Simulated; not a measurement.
Program: an electronic-structure code.

Input file:

```yaml
crystal:
  periodic: [false, false, false]
  atoms:
    - { symbol: "N", position_ang: [0.5691, -2.6991, -0.8115] }
    - { symbol: C, position_ang: [0.811, -1.3621, -0.5584] }
    - { symbol: S, position_ang: [1.8919, -0.5086, -1.4599] }
    - { symbol: O, position_ang: [0.1675, -0.8981, 0.4862] }
    - { symbol: Si, position_ang: [0.0402, 0.5715, 1.2028] }
    - { symbol: Si, position_ang: [-1.0687, 2.1516, -0.0818] }
    - { symbol: H, position_ang: [1.0286, -3.1407, -1.5624] }
    - { symbol: H, position_ang: [-0.0996, -3.139, -0.2514] }
    - { symbol: H, position_ang: [-0.693, 0.4404, 2.547] }
    - { symbol: H, position_ang: [1.4123, 1.0303, 1.601] }
    - { symbol: H, position_ang: [-1.1972, 3.4325, 0.6639] }
    - { symbol: H, position_ang: [-0.347, 2.3967, -1.3504] }
    - { symbol: H, position_ang: [-2.4946, 1.6898, -0.4103] }
basis:
  gaussian: { orbitals: "6-31G*" }
hamiltonian:
  xc: pbe0
neb:
  order_check: false
  images: 9
  f_tol: 0.03
  max_iterations: 8
  initial_path: idpp
  final_atoms:
    - { symbol: "N", position_ang: [0.5691, -2.6991, -0.8115] }
    - { symbol: C, position_ang: [0.811, -1.3621, -0.5584] }
    - { symbol: S, position_ang: [1.8919, -0.5086, -1.4599] }
    - { symbol: O, position_ang: [0.1675, -0.8981, 0.4862] }
    - { symbol: Si, position_ang: [0.0402, 0.5715, 1.2028] }
    - { symbol: Si, position_ang: [-1.0687, 2.1516, -0.0818] }
    - { symbol: H, position_ang: [1.0286, -3.1407, -1.5624] }
    - { symbol: H, position_ang: [-0.0996, -3.139, -0.2514] }
    - { symbol: H, position_ang: [-0.693, 0.4404, 2.547] }
    - { symbol: H, position_ang: [1.4123, 1.0303, 1.601] }
    - { symbol: H, position_ang: [-1.43871, 1.58103, -1.40499] }
    - { symbol: H, position_ang: [-2.29225, 2.6216, 0.60543] }
    - { symbol: H, position_ang: [-0.1681, 3.36192, -0.36183] }
  optimiser: cg
```

Command:

```bash
$ dft run input.yaml --threads 2 --pin off --max-ram 3072MiB --backend cpu --events-out ev --progress --plain --runs-dir out
```

**Question.** What does the program answer?

**Answer.** The input was rejected before any iteration.

```
Error: YAML parse error: error: line 41 column 14: unknown variant `cg`, expected one of quadratic_models, fire, lbfgs
  --> <input>:41:14
   |
39 |     - { symbol: H, position_ang: [-2.29225, 2.6216, 0.60543] }
40 |     - { symbol: H, position_ang: [-0.1681, 3.36192, -0.36183] }
41 |   optimiser: cg
   |              ^ unknown variant `cg`, expected one of quadratic_models, fire, lbfgs
```

Time and hardware: the PBE0/6-31G* path search behind this (13 atoms in its input) lasted 0.02 s of wall time on 2 threads of Intel Xeon Platinum 8488C (Sapphire Rapids). The host was shared with other jobs. The program was a development build.
